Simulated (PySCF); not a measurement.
## How methods differ on the excitation energy of Po

Po [Xe] 4f14 5d10 6s2 6p4 (3P) → Po [Xe] 4f14 5d10 6s2 6p3 6d1 (5D), as a difference of total energies. All numbers are calculated (PySCF 2.14, scalar relativity by spin-free X2C-1e, in aug-cc-pwCVTZ-DK3 with one added diffuse shell each of s, d, f type (12s10p9d6f1g, 138 functions)). The calculations carry no spin-orbit coupling.

| method | excitation energy (cm⁻¹) |
| --- | --- |
| UHF | 44539 |
| TPSSh | 49240 |
| revPBE | 47509 |

Spin-orbit coupling is strong in these open shells (close to jj coupling). The scalar numbers leave it out and a first-order estimate fails, so it can dominate the gap to the real levels.

The promoted electron is Rydberg-like, and one or two diffuse shells describe it only roughly, which tends to raise the upper state.
